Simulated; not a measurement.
Reactions of C$_{2}$H$_{3}$F$_{3}$Sn, SMILES `C=[CH][Sn]([F])([F])[F]`.

Computed with an electronic-structure code on PBE0-D4/def2-TZVP structures; ΔE is electronic, products minus reactants. CCSD(T)/CBS is the MP2 limit (def2-TZVPP, def2-QZVPP) plus CCSD(T) − MP2 in def2-TZVPP, frozen cores. This one scheme is used for every species. DFT in def2-TZVPP. Elements past krypton have def2 core potentials. For I, Se, Sn outer-core shells are correlated without core-valence functions, which leaves a few kJ/mol of doubt a bond. Scalar relativity is left out up to krypton. One conformer a species, not always the lowest.

```csv
reaction,r2SCAN-D4 (kJ/mol),CCSD(T)/CBS(def2) (kJ/mol)
`C=[CH][Sn]([F])([F])[F]` + `N=C=O` → `O=C=[N][Sn]([F])([F])[F]` + `C=C`,-19,-24
`C=[CH][Sn]([F])([F])[F]` + `OB(O)O` → `C=COB(O)O` + `[F][SnH]([F])[F]`,55,70
`C=[CH][Sn]([F])([F])[F]` + `F[Si](F)(F)[SeH]` → `C=C[Se][Si](F)(F)F` + `[F][SnH]([F])[F]`,36,42
`C=[CH][Sn]([F])([F])[F]` + H–F → `[F][Sn]([F])([F])[F]` + `C=C`,-30,-19
`C=[CH][Sn]([F])([F])[F]` + `N[SiH2]I` → `[F][Sn]([F])([F])[I]` + `C=C[SiH2]N`,-5,-3
```

Largest T1 diagnostic: 0.018, for `N=C=O`.

Wall times of runs on species here: PBE0-D4/def2-TZVP vibrational analysis (12 runs), 1.2 s to 5.3 min each. They ran on 2 to 4 threads of various AMD EPYC and Arm Neoverse processors (where recorded). Some shared hosts; development build.
